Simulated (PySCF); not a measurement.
C9H8N2S. Atoms are numbered in the order given.

```xyz
20

C     -1.6712    -2.1477    -0.1757
C     -1.7340    -0.6518    -0.0354
C     -2.9691     0.0623     0.0894
C     -2.8094     1.4151     0.2418
S     -1.1441     1.8628     0.2373
C     -0.6403     0.1996     0.0278
C      0.7875    -0.1169    -0.0422
C      1.7479     0.5506     0.7430
N      3.0476     0.2742     0.6843
C      3.4173    -0.6920    -0.1596
N      2.6098    -1.3896    -0.9599
C      1.3118    -1.0961    -0.9069
H     -2.5173    -2.6191     0.3468
H     -1.7274    -2.4621    -1.2320
H     -0.7417    -2.5604     0.2421
H     -3.9441    -0.4278     0.0740
H     -3.5810     2.1750     0.3542
H      1.4341     1.3314     1.4465
H      4.4863    -0.9313    -0.2020
H      0.6531    -1.6417    -1.5898
```

Coordinates come from a B3LYP-D3(BJ)/def2-SVP optimisation. This is a generated structure with no PubChem entry under its InChIKey; it may be hypothetical. One conformer was computed; it need not be the lowest.

All values below come from PBE/def2-SVP (PySCF).

ESP charges are fitted to the potential on shells at 1.4 to 2.0 van der Waals radii. Atomic charges (e):

```
atom  Löwdin    IAO  Mulliken  ESP fit  meta-Löwdin
----  ------  -----  --------  -------  -----------
C1     -0.06  -0.41      0.05    -0.52        -0.31
C2     -0.06  -0.01     -0.05     0.42         0.00
C3     -0.07  -0.18      0.01    -0.38        -0.14
C4     -0.19  -0.30     -0.08    -0.12        -0.23
S5      0.44   0.33      0.12     0.04         0.25
C6     -0.19  -0.16     -0.15    -0.30        -0.13
C7     -0.08  -0.05     -0.04    -0.26        -0.03
C8      0.03   0.00      0.04     0.53         0.02
N9     -0.07  -0.26     -0.10    -0.72        -0.24
C10     0.03   0.09      0.06     0.68         0.10
N11    -0.07  -0.26     -0.10    -0.74        -0.24
C12     0.04   0.00      0.04     0.54         0.02
H13     0.04   0.15      0.03     0.15         0.11
H14     0.04   0.15      0.05     0.14         0.11
H15     0.04   0.15      0.04     0.13         0.11
H16     0.03   0.15     -0.01     0.19         0.11
H17     0.03   0.17      0.04     0.18         0.13
H18     0.02   0.15      0.01     0.02         0.11
H19     0.02   0.15      0.03     0.01         0.11
H20     0.03   0.15      0.01     0.02         0.11
```

Computed Mayer and Wiberg (Löwdin basis) orders of the bonds:
```tsv
bond	Mayer	Wiberg
C1–C2	1.12	1.06
C2–C3	1.27	1.29
C3–C4	1.52	1.64
C4–S5	1.17	1.34
C2–C6	1.51	1.51
S5–C6	1.13	1.25
C6–C7	1.05	1.12
C7–C8	1.33	1.38
C8–N9	1.56	1.63
N9–C10	1.49	1.61
C10–N11	1.50	1.61
C7–C12	1.34	1.38
N11–C12	1.54	1.62
C1–H13	0.94	0.95
C1–H14	0.94	0.94
C1–H15	0.94	0.95
C3–H16	0.98	0.93
C4–H17	0.96	0.96
C8–H18	0.97	0.93
C10–H19	0.96	0.94
C12–H20	0.97	0.93
```
